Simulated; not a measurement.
Neutral moscovium, 115 electrons, occupied as [Rn] 5f13.5 6d10 7s2 7p3.5 (fractional occupations, a model configuration). All-electron calculation, Dirac Kohn-Sham, PBE, spin-unpolarised, spherical densities, finite nucleus; open shells fill j = l - 1/2 first; Fermi nuclear charge, rms radius 6.1 fm (estimated from 0.836 A^(1/3) + 0.57 fm). Program: a radial shooting solver on a logarithmic mesh with Libxc functionals.

Normalised radial functions P(r) = r R(r) (large component), r in bohr:

```
   r/bohr * 6p3/2, o 7s1/2, + 7p3/2 (the largest magnitude, 1.01, reaches the edge; | marks zero, & curves that meet)
0.0005125                             &o
0.0008349                             & o
  0.00136                             & o
 0.002216                             & o
 0.003609                             +*o
  0.00588                             +o*
 0.009579                             o+  *
   0.0156                           o | +   *
  0.02542                          o  | +    *
  0.04141                             o+*
  0.06746                      *    + |   o
   0.1099                       *    +o
    0.179                       o     |  +       *
   0.2916                            *+     o
   0.4751             *           +   |o
    0.774                  o          |     +             *
    1.261                             | +          o             *
    2.054                 +           |      *             o
    3.346              +              *       o
    5.451                     +       *o
     8.88                           + &
```

6p3/2: eigenvalue -75.874 eV, 4 radial nodes at r = 0.0469, 0.130, 0.288, 0.611 bohr, <r> = 1.13 bohr, 90 % of the charge inside 1.60 bohr. 7s1/2: eigenvalue -18.178 eV, 6 radial nodes at r = 0.00946, 0.0423, 0.111, 0.239, 0.482, 1.01 bohr, <r> = 2.05 bohr, 90 % of the charge inside 2.95 bohr. 7p3/2: eigenvalue -3.098 eV, 5 radial nodes at r = 0.0469, 0.130, 0.286, 0.594, 1.35 bohr, <r> = 3.63 bohr, 90 % of the charge inside 5.57 bohr.

Cost: the calculation behind this took 0.33 s (wall time) on one thread (processor not recorded).
